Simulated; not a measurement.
A nudged elastic band was laid between two geometries of C$_{2}$H$_{11}$NOSi$_{2}$ (17 atoms, charge 0, multiplicity 1).

Theory: RKS PBE0-D4/6-31G*.

| Item | Value |
| --- | --- |
| movable images | 5 |
| climbing image | yes |
| spring | 5.0 eV/Å² |
| optimiser | quadratic models (default) |
| start path | through a guess of the saddle point |
| force threshold | 0.05 eV/Å |
| iteration limit | 51 |
| end points | relaxed |

First end point:

```xyz
17
Properties=species:S:1:pos:R:3
N 1.976 -0.715 -1.705
C 2.188 -0.278 -0.318
Si 0.655 -0.448 0.789
C -0.727 0.679 0.123
O -0.877 0.383 -1.279
Si -2.373 0.442 1.036
H 1.782 -1.714 -1.715
H 1.130 -0.272 -2.060
H 3.033 -0.838 0.103
H 2.515 0.770 -0.331
H 0.177 -1.862 0.773
H 0.886 -0.039 2.211
H -0.379 1.717 0.268
H -1.516 1.007 -1.650
H -3.429 1.220 0.318
H -2.773 -0.991 1.039
H -2.286 0.937 2.440
```

Last end point:

```xyz
17
Properties=species:S:1:pos:R:3
N 2.026 0.393 -1.325
C 2.001 -0.738 -0.396
Si 0.667 -0.386 0.901
C -0.797 0.459 0.027
O -0.976 -0.228 -1.227
Si -2.390 0.435 1.052
H 1.161 0.376 -1.860
H 2.785 0.283 -1.992
H 1.828 -1.723 -0.863
H 2.968 -0.801 0.118
H 0.221 -1.647 1.567
H 1.150 0.550 1.958
H -0.479 1.502 -0.143
H -1.680 0.223 -1.715
H -3.500 1.009 0.230
H -2.763 -0.959 1.415
H -2.241 1.251 2.292
```

(1) What changes between the two ends?

(2) What energy profile does the band end with?

(3) What is the geometry of the highest image?

(4) What are the harmonic wavenumbers there?

## Answers

(1) No bond is made or broken. The height of N1 over the plane of its neighbours goes from 0.41 to -0.40 Å.

(2) It converged. The highest image is number 2 of 0 to 6, 13.7 kJ/mol above the first end and 15.6 kJ/mol above the last; the last end lies 1.9 kJ/mol below the first. A vibrational analysis at the climbing image gives one clearly imaginary mode, 235i cm⁻¹: a first-order saddle point.

```tsv
image	path coordinate (Å)	energy (kJ/mol)	height of N1 over the plane of its neighbours (Å)
0	0.00	0.0	0.41
1	1.39	4.0	0.41
2	2.77	13.7	0.39
3	3.65	6.7	-0.36
4	4.53	3.1	-0.38
5	5.41	-0.3	-0.39
6	6.29	-1.9	-0.40
```

(3) 
```xyz
17
Properties=species:S:1:pos:R:3
N 1.990 -0.433 -1.689
C 2.190 -0.450 -0.232
Si 0.597 -0.596 0.791
C -0.774 0.453 -0.011
O -1.079 -0.207 -1.255
Si -2.318 0.590 1.082
H 1.022 -0.626 -1.932
H 2.183 0.494 -2.050
H 2.866 -1.271 0.049
H 2.704 0.466 0.092
H 0.102 -1.999 0.847
H 0.811 -0.116 2.192
H -0.360 1.461 -0.190
H -1.718 0.337 -1.737
H -3.433 1.161 0.266
H -2.737 -0.751 1.572
H -2.065 1.487 2.246
```

(4) 235i, 49, 85, 119, 156, 169, 235, 264, 324, 336, 513, 519, 600, 638, 653, 771, 790, 823, 877, 889, 922, 938, 945, 948, 1048, 1088, 1109, 1177, 1243, 1281, 1359, 1382, 1508, 1739, 2226, 2229, 2254, 2258, 2274, 3000, 3034, 3079, 3533, 3622, 3783 cm⁻¹.

The run took 7.3 min on 2 threads of Intel(R) Xeon(R) Platinum 8375C CPU @ 2.90GHz (Ice Lake), on a shared host, peak memory 0.37 GiB.
